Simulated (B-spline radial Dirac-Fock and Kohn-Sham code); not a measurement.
## Subshell photoionisation cross sections of Es³⁺ against photon energy

System: the Es³⁺ ion, configuration [Rn] 5f9 6d1 (not the ground configuration).

Level of theory: a relativistic central-field model (Hartree-Slater potential of the initial state, Latter tail, multipole expansion of the photon field, Dirac-Fock thresholds); a radial B-spline solver. Values are in kb per electron; a dash marks an energy below the computed threshold.

```
hν (eV)     3s    4d3/2     4f7/2    5p3/2     5f5/2
   54.3      –        –         –        –      1130
    150      –        –         –        –       427
    300      –        –         –        –      14.8
    600      –        –      11.7     32.3      33.2
    800      –        –       251     23.0      24.2
    903      –        –       208     19.7      20.1
    905      –        –       207     19.7      20.0
 1253.6      –     48.2       106     12.6      10.8
   4000      –     8.55      3.50     1.86     0.467
   6760      –     2.48     0.537    0.682    0.0790
   7840   3.86     1.69     0.307    0.504    0.0462
  12000   2.07    0.516    0.0575    0.201   0.00916
  20600  0.819   0.0991   0.00602   0.0563   0.00102
  54000  0.118  0.00383  8.37e-05  0.00440  1.57e-05
```

At 54000 eV the multipoles beyond E1 give 1.1 % of 3s, 31.4 % of 4d3/2, 50.3 % of 4f7/2, 15.8 % of 5p3/2, 49.7 % of 5f5/2.
